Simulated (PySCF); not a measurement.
Rows and methods have been separated. Pair them.

Compound: ZnMe2(bpy), C12H14N2Zn (singlet state).
SMILES: `[CH3][Zn]1([CH3])<-[n]2ccccc2-c2cccc[n]->12`

The closed-shell ground state was solved 3 times with PySCF (density fitting, gas phase), always in the pcSseg-1 (pcSseg-2 on Zn) basis (381 functions), with these functionals: B3LYP, PBE and PBE0. Geometry: PBE0-D3(BJ)/def2-SVP; no solvent, vibrations or thermal averaging.

| row | total energy (Eh) | HOMO (eV) | LUMO (eV) | dipole (D) |
| --- | --- | --- | --- | --- |
| P | -2354.6425 | -5.17 | -2.42 | 7.70 |
| Q | -2353.5869 | -4.39 | -3.00 | 7.06 |
| R | -2353.6395 | -5.41 | -2.29 | 7.75 |

**Question.** Which functional belongs to which row?

**Answer.** P = B3LYP, Q = PBE, R = PBE0. By rising HOMO–LUMO gap: PBE (GGA) 1.39 eV; B3LYP (global hybrid, 20 % exact exchange) 2.75 eV; PBE0 (global hybrid, 25 % exact exchange) 3.12 eV. Total energies of different functionals aren't bounds to one another; each is stationary for its own functional.

Wall time of the runs with 29 atoms in the input: B3LYP/pcSseg-1 Zn:pcSseg-2 NMR shielding, 74 s; PBE/pcSseg-1 Zn:pcSseg-2 NMR shielding, 85 s; PBE0/pcSseg-1 Zn:pcSseg-2 NMR shielding, 1.8 min. They ran on 2 threads of Intel Xeon 6975P-C. Each time covers all that its run computed. The hosts were shared with other jobs.
